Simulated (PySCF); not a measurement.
C5H4O3.
SMILES: `O=C(O)c1ccco1`

Torsions of this conformer, `[O:1]=[C:2]([OH:3])[c:4]1[cH:5][cH:6][cH:7][o:8]1`: O1–C2–C4–C5 -1°, H–O3–C2–O1 0°.

The closed-shell ground state was solved at several levels (PySCF, density fitting, gas phase, non-relativistic). The structure is a single PBE0-D3(BJ)/def2-TZVP conformer in the gas phase; no vibrational or solvent corrections.

```tsv
level	basis functions	HOMO (eV)	LUMO (eV)	gap (eV)	dipole (D)
wB97X-D/pcSseg-2	344	-9.01	0.36	9.37	2.13
PBE0/pcSseg-2	344	-7.25	-1.40	5.85	2.17
B97-2/pcSseg-2	344	-7.00	-1.44	5.56	2.18
```

Question: What might KT3/pcSseg-2 (344 basis functions) give for the same quantities?

Answer: HOMO -6.20 eV, LUMO -2.23 eV, gap 3.97 eV, dipole 2.16 D.

Question: Over all these levels, which gives the widest orbital gap and which the narrowest?

Answer: wB97X-D/pcSseg-2 (range-separated hybrid) has the widest, 9.37 eV, and KT3/pcSseg-2 (GGA) the narrowest, 3.97 eV. From the narrowest to the widest the HOMO moves by -2.81 eV and the LUMO by +2.59 eV.

Question: In the pcSseg-2 basis, how does the gap go with the fixed share of exact exchange?

Answer: KT3 (0 %) 3.97 eV; B97-2 (21 %) 5.56 eV; PBE0 (25 %) 5.85 eV. Each rise in the share widens the gap here.

Question: How far do the dipole and the HOMO energy spread over the levels?

Answer: The dipole runs from 2.13 to 2.18 D (mean 2.16 D) and the HOMO from -9.01 to -6.20 eV.

Wall-clock times with 12 atoms in the input: B97-2/pcSseg-2 NMR shielding, 27 s; PBE0/pcSseg-2 NMR shielding, 38 s; wB97X-D/pcSseg-2 NMR shielding, 39 s; KT3/pcSseg-2 NMR shielding, 48 s. They ran on one thread of AMD EPYC 9R45. Each time covers all that its run computed. The hosts were shared with other jobs, which can slow a run.
